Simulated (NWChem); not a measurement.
```csv
,SMILES,formula,geometry optimised at
A,C[Si](C)(C)Cl,C3H9ClSi,PBE0/def2-SVP
B,ClC(Cl)Br,CHBrCl2,PBE0/def2-SVP
C,C=CI,C2H3I,PBE0/def2-SVP
D,BrCF,CH2BrF,PBE0/def2-SVP
```

**Question.** Rank by dipole moment, lowest first, as NWChem gives it at PBE0/def2-TZVPD; def2 core potentials past Kr.

**Answer.** B (1.01 D), C (1.31 D), D (1.74 D), A (2.30 D)
